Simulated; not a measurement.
`O[SiH2]/C=C\[SiH](O)O` + `CO[SiH2]N` → `CO[SiH2]N[SiH2]O` + `C=C[SiH](O)O`  (ligand exchange at the Si–C bond)

Computed with an electronic-structure code on PBE0-D4/def2-TZVP structures; ΔE is electronic, products minus reactants. CCSD(T)/CBS is the MP2 limit (def2-TZVPP, def2-QZVPP) plus CCSD(T) − MP2 in def2-TZVPP, frozen cores. This one scheme is used for every species. Functionals use def2-TZVPP. B3LYP here is the variant with VWN-RPA as its local correlation; programs differ in this. One conformer a species, not always the lowest.

`O[SiH2]/C=C\[SiH](O)O`:

```xyz
15

O     0.979   -1.796    0.753
Si    2.042   -0.915   -0.128
C     1.352    0.736   -0.661
C     0.122    1.227   -0.471
Si   -1.326    0.464    0.397
O    -2.662    1.351    0.033
O    -1.520   -1.076   -0.189
H     0.089   -1.888    0.383
H     3.230   -0.688    0.734
H     2.487   -1.620   -1.364
H     2.060    1.367   -1.206
H    -0.093    2.224   -0.863
H    -1.192    0.423    1.878
H    -3.188    1.676    0.763
H    -2.378   -1.484   -0.058
```

`CO[SiH2]N`:

Z-matrix (Å, degrees):
```
C
O 1 1.406
H 1 1.096 2 111.5
H 1 1.097 2 111.6 3 121.4
H 1 1.092 2 108.5 3 -119.3
Si 2 1.645 1 122.7 3 -65.4
N 6 1.706 2 116.5 1 62.3
H 6 1.489 2 109.1 1 -56.3
H 6 1.479 2 103.1 1 -177.3
H 7 1.005 6 122.3 2 -93.4
H 7 1.006 6 123.2 2 68.6
```

`CO[SiH2]N[SiH2]O`:

Cartesian coordinates in Å:
```
C 1.656 1.439 -0.056
O 0.395 1.308 -0.678
Si -0.973 0.990 0.195
N -0.932 -0.596 0.855
Si -0.675 -2.022 -0.089
O -0.232 -1.540 -1.593
H 2.397 1.663 -0.825
H 1.656 2.256 0.674
H 1.951 0.516 0.456
H -2.055 1.159 -0.796
H -1.089 1.938 1.335
H -0.866 -0.674 1.859
H 0.357 -2.849 0.598
H -1.893 -2.846 -0.279
H 0.305 -0.743 -1.656
```

`C=C[SiH](O)O`:

Z-matrix (Å, degrees):
```
Si
C 1 1.850
O 1 1.645 2 111.7
O 1 1.645 2 105.0 3 122.8
H 1 1.482 2 113.5 3 -116.0
C 2 1.331 1 123.3 3 -125.4
H 2 1.089 1 118.4 3 54.2
H 3 0.959 1 116.8 2 49.8
H 4 0.958 1 117.3 2 173.4
H 6 1.087 2 122.2 1 179.5
H 6 1.086 2 121.3 1 -0.5
```

```json
{"level": "PBE-D4", "ΔE (kcal/mol)": "-14.0", "difference from CCSD(T)/CBS": "3.3"}
{"level": "r2SCAN-D4", "ΔE (kcal/mol)": "-16.2", "difference from CCSD(T)/CBS": "1.1"}
{"level": "B3LYP-D4", "ΔE (kcal/mol)": "-16.0", "difference from CCSD(T)/CBS": "1.3"}
{"level": "ωB97X-V", "ΔE (kcal/mol)": "-16.8", "difference from CCSD(T)/CBS": "0.5"}
{"level": "B2PLYP", "ΔE (kcal/mol)": "-16.9", "difference from CCSD(T)/CBS": "0.4"}
{"level": "PBE", "ΔE (kcal/mol)": "-14.0", "difference from CCSD(T)/CBS": "3.3"}
{"level": "B3LYP", "ΔE (kcal/mol)": "-16.0", "difference from CCSD(T)/CBS": "1.3"}
{"level": "HF/def2-TZVPP", "ΔE (kcal/mol)": "-20.0", "difference from CCSD(T)/CBS": "-2.7"}
{"level": "MP2/def2-TZVPP", "ΔE (kcal/mol)": "-17.7", "difference from CCSD(T)/CBS": "-0.4"}
{"level": "CCSD/def2-TZVPP", "ΔE (kcal/mol)": "-17.9", "difference from CCSD(T)/CBS": "-0.6"}
{"level": "CCSD(T)/def2-TZVPP", "ΔE (kcal/mol)": "-17.4", "difference from CCSD(T)/CBS": "-0.1"}
{"level": "HF/def2-QZVPP", "ΔE (kcal/mol)": "-20.2", "difference from CCSD(T)/CBS": "-2.9"}
{"level": "MP2/def2-QZVPP", "ΔE (kcal/mol)": "-17.7", "difference from CCSD(T)/CBS": "-0.4"}
{"level": "HF/CBS(def2)", "ΔE (kcal/mol)": "-20.2", "difference from CCSD(T)/CBS": "-2.9"}
{"level": "MP2/CBS(def2)", "ΔE (kcal/mol)": "-17.6", "difference from CCSD(T)/CBS": "-0.3"}
{"level": "CCSD/CBS(def2)", "ΔE (kcal/mol)": "-17.8", "difference from CCSD(T)/CBS": "-0.5"}
{"level": "CCSD(T)/CBS", "ΔE (kcal/mol)": "-17.3", "difference from CCSD(T)/CBS": "0"}
```

Largest T1 diagnostic among the species: 0.012.

In def2-TZVPP, CCSD(T) changes the Hartree–Fock value by +2.6 kcal/mol (the triples alone add +0.5 kcal/mol) and MP2 changes it by +2.3 kcal/mol. From PBE to PBE0 (25 % exact exchange), in def2-TZVPP and without D4, ΔE moves by −1.3 kcal/mol.

CCSD(T)/CBS has its own doubt, a few kJ/mol and more with outer-core shells, so smaller differences from it don't rank the levels.

Wall times of runs on species here (11 to 15 atoms): PBE-D4/def2-TZVPP single point (4 runs), 2.1 to 6.5 s each on 2 to 4 threads, plus one NVIDIA H100 GPU for 2 of the runs; B3LYP-D4/def2-TZVPP single point (4 runs), 3.2 to 6.5 s each on 2 to 4 threads, plus one NVIDIA H100 GPU for 2 of the runs; wB97X-V/def2-TZVPP single point (4 runs), 3.3 to 8.5 s each on 2 to 4 threads, plus one NVIDIA H100 GPU for 2 of the runs; MP2/def2-QZVPP single point (3 runs), 8 to 20 s each on 2 to 4 threads, plus one NVIDIA H100 GPU for 2 of the runs; CCSD(T)/def2-QZVPP single point, 20 s on one NVIDIA H100 GPU, with 2 threads; PBE0-D4/def2-TZVP vibrational analysis, 2.1 min on 4 threads. They ran on AMD EPYC 7R13 or Arm Neoverse V2. The hosts and some GPUs were shared, and the program was a development build.
